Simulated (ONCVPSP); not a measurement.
## Cutoff test, Au, ONCV

```
Element                 : gold (Au)
Generator               : ONCVPSP 4.0.1
Type                    : optimised norm-conserving Vanderbilt (ONCV)
Functional              : PBE
Relativity              : scalar-relativistic
Frozen core             : [Xe] 4f14
Valence charge          : 11
Reference configuration : 5d10 6s0.75 6p0.25
Partial waves           : 6s: rc 3.14 bohr, ncon 4, nbas 8, qcut 2.7 1/bohr, 3 projectors, debl 0.7 Ha; 6p: rc 3.40 bohr, ncon 4, nbas 8, qcut 2.3 1/bohr, 1 projector; 5d: rc 1.75 bohr, ncon 4, nbas 9, qcut 7.1 1/bohr, local
Local potential         : the d channel
Core correction         : Teter function, fcfact 5.5, rcfact 1
```

Q: For each optimised wave give the share of its norm inside rc, the residual kinetic energy above qcut (Ha) and the cutoffs (Ha) for errors of 10, 1, 0.1 and 0.01 mHa per electron.

A:

```tsv
wave	norm inside rc	residual KE	10 mHa	1 mHa	0.1 mHa	0.01 mHa
6s	0.674	2.2e-04	1.6	2.9	6.0	16.8
s projector 2	0.252	4.5e-04	2.5	3.5	7.0	18.1
s projector 3	0.208	3.3e-03	3.3	4.2	9.2	16.7
6p	0.260	1.5e-04	0.5	1.0	3.1	15.6
5d	0.663	1.9e-05	15.5	19.6	22.8	30.5
```

The occupied waves need 20 Ha and 23 Ha for 1 and 0.1 mHa. Note: ghosts flagged at negative energy: p at -11.3 eV; GHOST(+) flagged for s at 8.3 eV. A true bound ghost makes a file unfit for plane-wave use. 2 of 4 tests not solved or not reliable.

The ONCVPSP run behind this took 4.9 s on one thread (processor not recorded).
